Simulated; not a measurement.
Spin states of CH3N (C[N]). Each multiplicity (1, 3) was relaxed separately, from its own r2SCANh/def2-TZVP geometry; that of the singlet:

```xyz
5

C     -0.0419     0.0033     0.0000
N      1.3492    -0.1250     0.0323
H     -0.4915    -0.7364    -0.6794
H     -0.4787    -0.1467     0.9974
H     -0.3371     1.0048    -0.3501
```

Charge 0. Energies are electronic, without zero-point terms. Only these multiplicities were tried. The multiplicity alone is fixed; the spatial state is the one that the search reached.

Q: What spin state does frozen-core CCSD(T)/def2-TZVP (restricted for the singlet, unrestricted otherwise) prefer here?

A: Singlet < triplet, but the two end as different isomers. On relaxation the singlet does not stay methylnitrene: one H moves from C to N, giving methanimine, H2C=NH. The triplet stays methylnitrene, CH3–N, and lies 53.0 kcal/mol above singlet methanimine. This is not the singlet–triplet gap of methylnitrene: at the starting CH3–N geometries the triplet is the lower state.

| state | ΔE (kcal/mol) | <S²> of the reference | point group | bonding | Hessian |
|---|---|---|---|---|---|
| singlet | 0.0 | 0.00 | Cs | rearranged to H2C=NH | minimum |
| triplet | 53.0 | 2.02 | C3v | same bonds | minimum |

- singlet: Bond lengths (Å): C1–N2 1.277, C1–H3 1.095, C1–H4 1.091, N2–H5 1.025; angles (°): N2–C1–H3 124.6, N2–C1–H4 118.7, H3–C1–H4 116.7, C1–N2–H5 109.9.
- triplet: Bonds (Å): C1–N2 1.425, C1–H3 1.100, C1–H4 1.100, C1–H5 1.100; angles (°): N2–C1–H3 110.4, N2–C1–H4 110.4, N2–C1–H5 110.4, H3–C1–H4 108.5, H3–C1–H5 108.5, H4–C1–H5 108.5.

singlet: The log notes that the restricted HF determinant, a minimum among restricted ones, is lowered by spin polarisation, as is common in HF with low-lying triplets, stretched bonds or diradicals.
